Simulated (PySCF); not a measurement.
Compound: 3-chloropyridine, C5H4ClN.
SMILES: `c1(Cl)cccnc1`

Computed with TDDFT CAM-B3LYP/def2-SVPD, vertical, gas phase, core orbitals frozen in the response (PySCF). Isolated species at its PBE0-D3(BJ)/def2-SVP geometry, gas phase.

Each state is given a Gaussian of 0.4 eV full width at half maximum, with ε(max) = 2.175×10⁸ f / Δν̃ (Δν̃ the width in cm⁻¹). The width is an assumption, not a result. The curve ends short of the highest state used, and states not computed would add to its high-energy end.

λ (nm), ε (L mol⁻¹ cm⁻¹) and a bar:
```
    177.0      33356 ##############################
    178.9      21420 ###################
    180.8      11712 ###########
    182.7       5505 #####
    184.6       2250 ##
    186.4        879 #
    188.3        382 
    190.2        404 
    192.1        818 #
    194.0       1662 #
    195.9       2964 ###
    197.8       4602 ####
    199.7       6258 ######
    201.6       7506 #######
    203.5       7995 #######
    205.3       7652 #######
    207.2       6588 ######
    209.1       5133 #####
    211.0       3649 ###
    212.9       2400 ##
    214.8       1517 #
    216.7       1018 #
    218.6        862 #
    220.5        988 #
    222.4       1329 #
    224.2       1783 ##
    226.1       2319 ##
    228.0       2822 ###
    229.9       3201 ###
    231.8       3395 ###
    233.7       3379 ###
    235.6       3170 ###
    237.5       2819 ###
    239.4       2392 ##
    241.3       1950 ##
    243.1       1561 #
    245.0       1208 #
    246.9        923 #
    248.8        700 #
    250.7        531 
    252.6        402 
    254.5        303 
    256.4        226 
    258.3        166 
    260.1        122 
    262.0         86 
    263.9         59 
    265.8         40 
    267.7         26 
    269.6         16 
    271.5         10 
    273.4          6 
    275.3          4 
    277.2          2 
    279.0          1 
    280.9          1
```

(1) Locate the maxima and give the states behind the curve.

(2) On this curve, what absorbance would a 10⁻⁵ mol/L sample give at 193 nm over a 1 cm path?

(3) Coming from long wavelengths, where does ε first pass 100 L mol⁻¹ cm⁻¹?

Results:

(1) 233 nm (5.33 eV), ε about 3400, made up of S2 (98%); 204 nm (6.09 eV), ε about 8000, made up of S4 (100%) (ε in L mol⁻¹ cm⁻¹; maxima over ε = 5, shares over 10%). At its high-energy end, 7.00 eV, the curve is still rising (ε about 33000, from S6 and S7). The states used: S1 5.01 eV (f 0.0047); S2 5.34 eV (f 0.050); S3 5.38 eV (f 0.0000); S4 6.09 eV (f 0.119); S5 6.77 eV (f 0.0000); S6 7.10 eV (f 0.306); S7 7.20 eV (f 0.430); S8 7.40 eV (f 0.011); S9 7.50 eV (f 0.0000); S10 7.60 eV (f 0.035).

(2) 193 nm is 6.424 eV, where ε is about 1200 L mol⁻¹ cm⁻¹, so A = ε c l ≈ 0.012 (Beer–Lambert, with the gas-phase spectrum and the assumed width).

(3) At about 261 nm (4.75 eV), 0.27 eV below S1.

The vertical ionisation energy (ΔSCF) is 9.57 eV, 1.97 eV above S10.

Timing: the TDDFT CAM-B3LYP/def2-SVPD run behind this (11 atoms in its input) took 2.1 min (wall time) on one thread (processor not recorded).
